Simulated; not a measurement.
Reactions of GeH$_{12}$Si$_{4}$, SMILES `[SiH3][SiH2][SiH2][SiH2][GeH3]`.

Calculated with an electronic-structure code (gas phase, PBE0-D4/def2-TZVP geometries, no zero-point term in ΔE). CCSD(T)/CBS is the MP2 limit (def2-TZVPP, def2-QZVPP) plus CCSD(T) − MP2 in def2-TZVPP, frozen cores. This one scheme is used for every species. DFT in def2-TZVPP. Open shells (•) are unrestricted, without spin–orbit coupling. For Ga, Ge, Se outer-core shells are correlated without core-valence functions, which leaves a few kJ/mol of doubt a bond. Scalar relativity is left out up to krypton. One conformer a species, not always the lowest.

```json
{"reaction": "`[SiH3][SiH2][SiH2][SiH2][GeH3]` + SiH₄ → `[SiH3][SiH2][SiH2][GeH3]` + `[SiH3][SiH3]`", "CCSD(T)/CBS(def2) (kJ/mol)": "?"}
{"reaction": "`[SiH3][SiH2][SiH2][SiH2][GeH3]` + `[SiH3][SiH2][GeH3]` → `[SiH3][SiH2][SiH2][GeH2][SiH2][SiH3]` + `[SiH3][GeH3]`", "CCSD(T)/CBS(def2) (kJ/mol)": "-18"}
{"reaction": "`[SiH3][SiH2][SiH2][SiH2][GeH3]` + H₂S → `[SiH3][SiH2]S` + `[SiH3][SiH2][GeH3]`", "CCSD(T)/CBS(def2) (kJ/mol)": "-36"}
{"reaction": "`[SiH3][SiH2][SiH2][SiH2][GeH3]` → `[SiH2][GeH3]`• + `[SiH2][SiH2][SiH3]`•", "CCSD(T)/CBS(def2) (kJ/mol)": "329"}
{"reaction": "`[SiH3][SiH2][SiH2][SiH2][GeH3]` + `[NH2][GaH2]` → `[GaH2][NH][SiH2][SiH2][GeH3]` + `[SiH3][SiH3]`", "CCSD(T)/CBS(def2) (kJ/mol)": "?"}
{"reaction": "`[SiH3][SiH2][SiH2][SiH2][GeH3]` + `OC(O)=S` → `OC(=S)[O][GeH3]` + `[SiH3][SiH2][SiH2][SiH3]`", "CCSD(T)/CBS(def2) (kJ/mol)": "-6"}
{"reaction": "`[SiH3][SiH2][SiH2][SiH2][GeH3]` + H₂O → `O[SiH2][SiH2][GeH3]` + `[SiH3][SiH3]`", "CCSD(T)/CBS(def2) (kJ/mol)": "-57"}
{"reaction": "`[SiH3][SiH2][SiH2][SiH2][GeH3]` + `N=C(N)[SeH]` → `N=C(N)[Se][SiH3]` + `[SiH3][SiH2][SiH2][GeH3]`", "CCSD(T)/CBS(def2) (kJ/mol)": "-53"}
{"reaction": "`[SiH3][SiH2][SiH2][SiH2][GeH3]` + CH₃SH → `CS[SiH2][GeH3]` + `[SiH3][SiH2][SiH3]`", "CCSD(T)/CBS(def2) (kJ/mol)": "?"}
{"reaction": "`[SiH3][SiH2][SiH2][SiH2][GeH3]` + `BS` → `BS[SiH2][SiH2][SiH3]` + `[SiH3][GeH3]`", "CCSD(T)/CBS(def2) (kJ/mol)": "-36"}
```

Problem. Fill in the missing values. (An estimate is asked.)

Solution. The program gave: `[SiH3][SiH2][SiH2][SiH2][GeH3]` + SiH₄ → `[SiH3][SiH2][SiH2][GeH3]` + `[SiH3][SiH3]`: +9.4 kJ/mol; `[SiH3][SiH2][SiH2][SiH2][GeH3]` + `[NH2][GaH2]` → `[GaH2][NH][SiH2][SiH2][GeH3]` + `[SiH3][SiH3]`: -36.7 kJ/mol; `[SiH3][SiH2][SiH2][SiH2][GeH3]` + CH₃SH → `CS[SiH2][GeH3]` + `[SiH3][SiH2][SiH3]`: -39.0 kJ/mol.

Largest T1 diagnostic: 0.016, for `OC(O)=S`.

Wall times of runs on species here (3 to 20 atoms): PBE0-D4/def2-TZVPP single point (25 runs), 0.2 to 14 s each on 2 to 8 threads, plus one NVIDIA H100 GPU for 3 of the runs; PBE0-D4/def2-TZVP relaxation (25 runs), 0.6 s to 3.5 min each on 2 to 8 threads, plus one NVIDIA H100 GPU for 3 of the runs; MP2/def2-QZVPP single point (19 runs), 5.5 to 68 s each on 2 to 8 threads, plus one NVIDIA H100 GPU for 3 of the runs; PBE0-D4/def2-TZVP vibrational analysis (20 runs), 0.8 s to 5.1 min each on 2 to 8 threads, plus one NVIDIA H100 GPU for one of the runs. They ran on various AMD EPYC, Arm Neoverse and Intel Xeon processors (where recorded). Some hosts and some GPUs were shared, and the program was a development build.
